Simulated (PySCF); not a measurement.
Functional benchmark on one molecule

Molecule: `InChI=1S/C5H8O2/c1-7-5(6)4-2-3-4/h4H,2-3H2,1H3`.

Bonds (- single, = double, # triple, : aromatic): C1-O2 1.416 Å, O2-C3 1.338 Å, C3=O4 1.206 Å, C3-C5 1.482 Å, C5-C6 1.510 Å, C6-C7 1.484 Å, C7-C5 1.509 Å. C1 carries H8, H9, H10; C5 carries H11; C6 carries H12, H13; C7 carries H14, H15. H13, H15 are cis to C3 on the ring; H12, H14 are trans to C3 on the ring.

Geometry PBE0-D3(BJ)/def2-SVP throughout; GIAO in PySCF 2.14, gas phase, one conformer, non-relativistic; equivalent atoms averaged; basis pcSseg-1.

Reference values (measured; solution, not stated per compound (mostly CDCl3 or CCl4); Pretsch, Buehlmann, Badertscher, Structure Determination of Organic Compounds, 4th ed. (2009)): δ(C5) = 12.2 ppm, δ(C6/C7) = 7.7 ppm, δ(H11) = 1.61 ppm. Computed shifts are taken against TMS, calculated as an isolated molecule at each level.

Q: How do the functionals LDA, OPBE, KT2, B97-D, PBE0, mPW1PW91, WP04, B97-2, wB97X-D perform against the reference? Times are CPU seconds on shared hosts with different chips, so compare them loosely; the GGAs took longer than the global hybrids here, which isn't the general rule, and the cause wasn't traced.

A: 
| functional | kind | C5 | C6/C7 | H11 | mean abs. error C | abs. error H | core-s |
| --- | --- | --- | --- | --- | --- | --- | --- |
| LDA | LDA | 15.8 | 12.4 | 1.54 | 4.2 | 0.07 | 16 |
| OPBE | GGA | 14.4 | 12.4 | 1.47 | 3.5 | 0.14 | 25 |
| KT2 | GGA | 12.6 | 10.9 | 1.35 | 1.8 | 0.26 | 24 |
| B97-D | GGA | 14.0 | 11.9 | 1.40 | 3.0 | 0.21 | 21 |
| PBE0 | global hybrid | 13.5 | 10.8 | 1.40 | 2.2 | 0.21 | 16 |
| mPW1PW91 | global hybrid | 13.7 | 11.0 | 1.40 | 2.4 | 0.21 | 15 |
| WP04 | global hybrid | 16.4 | 13.3 | 1.45 | 4.9 | 0.16 | 14 |
| B97-2 | global hybrid | 13.3 | 10.9 | 1.38 | 2.2 | 0.23 | 14 |
| wB97X-D | range-separated hybrid | 13.7 | 10.8 | 1.37 | 2.3 | 0.24 | 18 |

For 13C the closest is KT2 (1.8 ppm) and the furthest WP04 (4.9 ppm).

For 1H the closest is LDA (0.07 ppm) and the furthest KT2 (0.26 ppm). One molecule is a small sample, and vibrational and solvent effects are absent from the calculation.
